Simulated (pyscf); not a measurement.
## Hydrogen shift: H₃C–C⁺=CH–CH₃ → H₂C⁺–CH=CH–CH₃

Gas phase, singlet surface, charge 1. Bonds broken: C1–H7. Bonds formed: C2–H7. PySCF, gas phase, ωB97X-D3(BJ)/def2-SVP geometries. MP2 and CC: frozen core, UHF for open shells. ΔMP2 is the change of the MP2 total energy from the triple- to the quadruple-zeta basis.

Transition state (Å):

```xyz
11

C      0.9220    -0.2934     0.6139
C     -0.1900     0.2705     0.0554
C     -0.6454     2.4005    -1.1550
C     -0.9441     0.9902    -0.7676
H      0.9729    -0.4650     1.7000
H      1.7268    -0.7160    -0.0118
H     -0.5499    -0.7858     0.4927
H     -1.4388     3.0616    -0.7697
H      0.3286     2.7462    -0.7850
H     -1.8815     0.5415    -1.1213
H     -0.6784     2.4725    -2.2546
```

One imaginary mode, 897i cm⁻¹; descent along it reached the two sides named, in the forms told below.

```csv
bond,change,reactant side (Å),saddle,product side
C1–H7,breaks,1.117,1.557,2.136
C2–H7,forms,1.981,1.199,1.094
```

Electronic energies relative to the reactant's lowest minimum found (kcal/mol):

```tsv
level	barrier	reaction energy	reverse barrier
ωB97X-D3(BJ)/def2-TZVP	19.3	-18.2	37.5
PBE/def2-TZVP	17.5	-16.6	34.1
r²SCAN/def2-TZVP	18.8	-17.4	36.1
B3LYP-D3(BJ)/def2-TZVP	18.6	-19.3	37.9
PBE0-D3(BJ)/def2-TZVP	18.2	-17.9	36.1
M06-2X/def2-TZVP	19.0	-17.0	35.9
ωB97M-D3(BJ)/def2-TZVP	19.3	-17.5	36.8
HF/def2-TZVP	22.4	-21.9	44.3
MP2/def2-QZVPP	17.5	-20.4	37.9
CCSD/def2-TZVPP	19.2	-18.6	37.8
CCSD(T)/def2-TZVPP	18.2	-19.0	37.3
CCSD(T)/def2-TZVPP + ΔMP2(QZVPP)	18.1	-19.0	37.1
```

With CCSD(T)/def2-TZVPP + ΔMP2(QZVPP) energies and thermal terms (ideal gas, 1 atm, RRHO with modes under 100 cm⁻¹ raised to 100, one conformer, R ln 2 for rigid chiral ones), in kcal/mol:

```
T (K)   ΔH‡   ΔG‡     ΔH     ΔG
-----  ----  ----  -----  -----
298    17.1  17.9  -17.6  -16.7
600    16.4  19.1  -18.0  -15.6
900    15.9  20.5  -18.2  -14.3
1200   15.3  22.1  -18.4  -12.9
```

On the product side the descent ends in the cis (Z) isomer of the allylic cation, 3.0 kcal/mol over the trans (E) isomer, which is the lowest minimum found and the product in the tables of energies, and 34.6 kcal/mol under the saddle at ωB97X-D3(BJ). This is the saddle that the search found; another between the same sides may lie lower. The CCSD(T) − MP2 part came from the unnamed code, without density fitting, on the same reference.
